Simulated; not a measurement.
Born–Oppenheimer molecular dynamics of BClH$_{5}$NO (9 atoms, charge 0, multiplicity 1). It starts at the highest image of a converged band. Of that band: Neighbouring images differ by up to 1.9 eV, so the band resolves the path poorly. A vibrational analysis at the climbing image gives one clearly imaginary mode, 1570i cm⁻¹: a first-order saddle point.

Level of theory: RKS CAM-B3LYP-D4/6-31G*.

| Property | Result |
| --- | --- |
| ensemble | NVE (velocity Verlet) |
| time step | 0.5 fs |
| steps asked | 200 |
| starting velocities drawn for | 300 K |
| seed | 7364 |

First frame:

```xyz
9
Properties=species:S:1:pos:R:3
B -0.126 0.272 0.121
H -0.380 -0.248 1.391
Cl 1.489 -0.442 -0.328
N -1.171 0.172 -0.842
H -1.243 -0.669 -1.396
H -2.073 0.576 -0.634
O 0.001 1.698 0.747
H 0.927 1.995 0.708
H -0.165 0.776 1.532
```

(1) How far do the bonds stretch over the last three quarters of this one trajectory? (Pairs bonded in most of those frames.)

Results:

(1) 
```
  bond  mean (Å)  spread (Å)  shortest  longest
 B1–H2     1.216       0.089      1.08     1.35
B1–Cl3     1.832       0.075      1.69     1.94
 B1–N4     1.419       0.048      1.33     1.51
 N4–H5     1.019       0.022      0.98     1.06
 N4–H6     1.015       0.010      1.00     1.03
 O7–H8     0.973       0.018      0.93     1.02
 O7–H9     0.977       0.049      0.90     1.05
```

Pairs bonded in part of these frames only: B1–O7 11 %.

Mean temperature of the second half: 1243 K. The conserved energy stayed within 0.55 meV per atom of its start (net change -0.044 meV per atom), so the integration is sound. The kinetic energy rose, since the run started high on the potential surface and went downhill. It ends in pieces (BClH3N + H2O), so much of that is their flight and rotation, not heat. A run of 0.1 ps of so small a system gives no equilibrium averages. The orbitals stay closed-shell, which can raise the energy where a bond breaks towards radicals; this wasn't checked here.

Run time: 5.8 min on 2 threads of Arm Neoverse V1, on a shared host, peak memory 0.19 GiB.
